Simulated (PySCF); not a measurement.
**Structure from 2D NMR**

Compound of formula C₆H₁₀OSi. Correlations simulated from computed shifts and the bond graph:

HSQC (one-bond C–H):
```
  δH     δC
5.51  117.8
4.92  108.0
3.76   58.1
2.08   26.3
```

COSY cross peaks (H two or three bonds apart, from the bond graph; peaks can be absent where the dihedral angle is near 90°):
```
  δH    δH
4.92  4.58
```

HMBC (two and three bonds, from the bond graph):
```
  δH                          δC
5.51   183.0, 168.2, 108.0, 26.3
4.92   183.0, 168.2, 117.8, 26.3
4.58  183.0, 168.2, 117.8, 108.0
3.76                       183.0
2.08         168.2, 117.8, 108.0
```

Carbons without hydrogens: δ 183.0, 168.2.

PySCF 2.14.0 with density-fitted response routines calculation with GFN2-xTB geometry and shielding tensors at PBE0/pcSseg-1 (GIAO); averaged over atoms made equivalent by symmetry, fast rotation or ring inversion, no solvent, one computed conformer, no relativistic terms.

Scale: ¹H (σ = 31.72 ppm), ¹³C (σ = 186.93 ppm) vs TMS (reference shieldings calculated alike).

Exchangeable hydrogens are left out of these lists.

Q: Which molecule is this?

A: `COC1=CC(C)=C[SiH2]1`.

Mapped SMILES: `[CH3:1][O:2][C:3]1=[CH:4][C:5]([CH3:6])=[CH:7][SiH2:8]1`. Each H is labelled by its parent atom.

- δC 183.0 is C3, an alkene carbon bearing oxygen.
- δC 168.2 is C5, a fully substituted alkene carbon.
- δC 117.8 is C4, a β carbon of an enol-ether or enamine type C=C (δH 5.51).
- δC 108.0 is C7, an alkene CH (δH 4.92).
- δC 58.1 is C1, a methyl carbon bonded to O (δH 3.76).
- δC 26.3 is C6, an allylic methyl carbon (δH 2.08).
- HMBC from δH 5.51 reaches the proton-free carbons C3, C5.
- HMBC from δH 4.92 reaches the proton-free carbons C3, C5.
- HMBC from δH 4.58 reaches the proton-free carbons C3, C5.
- HMBC from δH 3.76 reaches the proton-free carbon C3.
- COSY links 4.92–4.58.

The shifts were computed for this structure.

Shifts are as computed. Against solution values, carbons near 30 ppm lie about +3 ppm off and those near 130 ppm about +5 ppm. Of 1211 compounds with measured shifts, 218 miss one by over three times the rms of a fit or turn the order of signals round; such compounds aren't used in these exercises.

Run time: the PBE0/pcSseg-1 NMR shielding run behind this (18 atoms in its input) took 23 s (wall time) on one thread of AMD EPYC 9R14, with a peak memory of 0.85 GiB. The host was shared with other jobs.
